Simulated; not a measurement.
Q: Ionisation of the protactinium ion Pa74+, [Ne] 3s2 3p5, to [Ne] 3s2 3p4 as the strength of local exchange is varied. Calculated with a radial shooting solver on a logarithmic mesh with Libxc functionals: Dirac Kohn-Sham, Slater X-alpha exchange (alpha = 2/3 is LDA exchange), no correlation, spin-unpolarised, spherical densities, finite nucleus; open shells fill j = l - 1/2 first; Fermi nuclear charge, rms radius 5.6995 fm.

| alpha | E(Pa74+) (hartree) | exchange (hartree) | IE (eV) | -e of the level emptied (eV) | <r> of it (bohr) |
|---|---|---|---|---|---|
| 0.664 | -20468.0309 | -213.6587 | 9634.1 | 9554.4 (3p3/2) | 0.1462 |
| 0.667 | -20468.9962 | -214.6315 | 9635.0 | 9555.3 (3p3/2) | 0.1462 |
| 0.729 | -20488.9541 | -234.7496 | 9652.4 | 9572.9 (3p3/2) | 0.1460 |
| 0.771 | -20502.4820 | -248.3942 | 9664.2 | 9584.8 (3p3/2) | 0.1459 |
| 0.926 | -20552.4631 | -298.8628 | 9707.8 | 9628.9 (3p3/2) | 0.1456 |
| ? | -20493.1406 | -238.9715 | 9656.0 | 9576.6 (3p3/2) | 0.1460 |

Which alpha was used in the last row?

A: alpha = 0.742. NIST Atomic Spectra Database: 9620 +/- 90 eV (theoretical). The central value is not met in this range of alpha. Spin polarisation and multiplet splitting are left out, so open shells lie too high by an amount that depends on their filling.

Beside tabulated values, note that spin-unpolarised runs miss the spin-polarisation part of the exchange energy of open shells.

Cost: 12 timed runs behind this took 0.05 s of wall time each, on one thread (processor not recorded).
